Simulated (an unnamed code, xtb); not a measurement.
System: PO, net charge 0, doublet state. SMILES: O=[P]

Atoms: P1, O2. Bonds: P1-O2.

Optimised bond lengths (Å) and angles (degrees) at several levels: GFN-FF with xtb; SVWN5/def2-TZVP with the unnamed code; PBE0/def2-TZVP with the unnamed code.

```
coordinate  GFN-FF  SVWN5/def2-TZVP  PBE0/def2-TZVP
----------  ------  ---------------  --------------
P1-O2        1.445            1.483           1.474
```
